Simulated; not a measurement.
Mn(dme)(tfac)2 (C₁₄H₁₈F₆MnO₆). Charge 0, multiplicity 6. Geometry PBE-D4/def2-SVP; atoms count from 1.

Cartesian coordinates in Å:
```
Mn 0.506 0.117 0.019
O 2.492 1.248 0.030
C 3.722 0.599 -0.288
C 2.279 2.509 -0.623
C 1.721 2.287 -2.025
O 0.593 1.414 -1.955
C -0.666 1.985 -2.323
H 4.579 1.175 0.127
H 3.860 0.478 -1.385
H 3.676 -0.407 0.163
H 1.537 3.042 0.002
H 3.226 3.093 -0.655
H 1.447 3.264 -2.480
H 2.478 1.811 -2.688
H -0.633 2.351 -3.373
H -0.954 2.808 -1.635
H -1.409 1.171 -2.238
O -0.158 -0.728 1.830
C -1.227 -0.404 2.434
C -1.920 -1.484 3.234
C -1.827 0.894 2.363
C -1.328 1.922 1.558
C -2.031 3.291 1.570
F -1.164 4.258 1.949
F -3.097 3.346 2.398
F -2.466 3.609 0.323
O -0.323 1.889 0.769
H -1.167 -2.157 3.688
H -2.525 -2.091 2.527
H -2.597 -1.082 4.010
H -2.729 1.090 2.955
O 1.595 -1.596 -0.445
C 1.097 -2.766 -0.548
C 2.058 -3.921 -0.373
C -0.277 -3.046 -0.792
C -1.267 -2.059 -0.944
C -2.733 -2.511 -1.093
F -3.409 -2.240 0.057
F -2.869 -3.834 -1.339
F -3.344 -1.840 -2.089
O -1.130 -0.796 -0.927
H 2.416 -3.932 0.679
H 2.950 -3.760 -1.011
H 1.607 -4.903 -0.606
H -0.590 -4.095 -0.850
```

Single mean-field runs in def2-TZVP are fitted with def2-universal-jkfit.

**Question.** Estimate the Mulliken populations of the heavy atoms from the PBE0/def2-TZVP orbitals of the program.

**Answer.** 
```
atom  charge (e)  spin (α − β)  d electrons
 Mn1        0.87          4.90         5.31
  O2       -0.29         -0.01            –
  C3       -0.23          0.00            –
  C4       -0.05          0.00            –
  C5       -0.09          0.00            –
  O6       -0.27         -0.01            –
  C7       -0.25          0.00            –
 O18       -0.47          0.00            –
 C19        0.42          0.02            –
 C20       -0.40          0.00            –
 C21       -0.43          0.00            –
 C22        0.33          0.01            –
 C23        0.45          0.00            –
 F24       -0.16          0.00            –
 F25       -0.16          0.00            –
 F26       -0.17          0.00            –
 O27       -0.51          0.00            –
 O32       -0.49          0.00            –
 C33        0.46          0.02            –
 C34       -0.41          0.00            –
 C35       -0.44          0.00            –
 C36        0.32          0.01            –
 C37        0.44          0.00            –
 F38       -0.16          0.00            –
 F39       -0.16          0.00            –
 F40       -0.15          0.00            –
 O41       -0.50          0.00            –
```
Mulliken values depend strongly on the basis.

**Question.** Where does the spin sit?

**Answer.** Summed by element: Mn 4.90, O 0.00, C 0.09, H 0.01, F 0.00, of 5 unpaired in all. Largest on single atoms: Mn1 4.90, C19 0.02, C33 0.02.

**Question.** And the Mayer bond orders between heavy atoms (over 0.3)?

**Answer.** Mn1–O18 0.34 (2.11 Å); Mn1–O27 0.32 (2.10 Å); Mn1–O32 0.36 (2.08 Å); Mn1–O41 0.34 (2.10 Å); O2–C3 0.93 (1.43 Å); O2–C4 0.89 (1.44 Å); C4–C5 1.04 (1.53 Å); C5–O6 0.95 (1.43 Å); O6–C7 0.91 (1.43 Å); O18–C19 1.52 (1.27 Å); C19–C20 0.99 (1.51 Å); C19–C21 1.23 (1.43 Å); C21–C22 1.45 (1.40 Å); C22–C23 1.01 (1.54 Å); C22–O27 1.41 (1.28 Å); C23–F24 1.14 (1.35 Å); C23–F25 1.14 (1.35 Å); C23–F26 1.13 (1.36 Å); O32–C33 1.46 (1.28 Å); C33–C34 0.97 (1.51 Å); C33–C35 1.28 (1.42 Å); C35–C36 1.41 (1.41 Å); C36–C37 1.02 (1.54 Å); C36–O41 1.42 (1.27 Å); C37–F38 1.12 (1.36 Å); C37–F39 1.14 (1.35 Å); C37–F40 1.16 (1.35 Å).
